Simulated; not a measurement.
Program: an electronic-structure code.

Input:

```yaml
crystal:
  periodic: [false, false, false]
  atoms:
    - { symbol: Ga, position_ang: [0.249568, -0.28771, 0.308063] }
    - { symbol: H, position_ang: [0.056283, -0.211585, 1.853244] }
    - { symbol: O, position_ang: [1.824267, -0.355432, -0.511146] }
    - { symbol: H, position_ang: [2.582631, -0.343795, 0.080327] }
    - { symbol: O, position_ang: [-1.073757, -0.318387, -0.87652] }
    - { symbol: H, position_ang: [-1.954592, -0.281691, -0.491967] }
basis:
  gaussian: { orbitals: def2-SVP }
hamiltonian:
  xc: pbe0
  dispersion: d4
neb:
  order_check: false
  images: 7
  f_tol: 0.03
  max_iterations: 8
  final_atoms:
    - { symbol: Ga, position_ang: [-0.32390784, 1.14604207, 0.25629688] }
    - { symbol: H, position_ang: [1.69093068, -0.65677869, 1.32027985] }
    - { symbol: O, position_ang: [1.54040557, -0.24815816, 0.45948751] }
    - { symbol: H, position_ang: [0.92150247, -0.84554477, -0.02665587] }
    - { symbol: O, position_ang: [-0.68383656, -0.50681662, -0.55525198] }
    - { symbol: H, position_ang: [-1.46069431, -0.68734382, -1.09215539] }
  initial_path: idpp
  optimiser: cg
```

Launched with:

```bash
$ dft run input.yaml --threads 1 --pin off --max-ram 2048MiB --backend cpu --events-out ev --progress --plain --runs-dir out
```

**Question.** Does this input run?

**Answer.** The program refused the input.

```
Error: YAML parse error: error: line 28 column 14: unknown variant `cg`, expected one of quadratic_models, fire, lbfgs
  --> <input>:28:14
   |
26 |     - { symbol: H, position_ang: [-1.46069431, -0.68734382, -1.09215539] }
27 |   initial_path: idpp
28 |   optimiser: cg
   |              ^ unknown variant `cg`, expected one of quadratic_models, fire, lbfgs
```

The PBE0-D4/def2-SVP path search behind this (6 atoms in its input) lasted 0.02 s of wall time on one thread of Arm Neoverse V2. The host was shared, so the time is rough. The program was a development build.
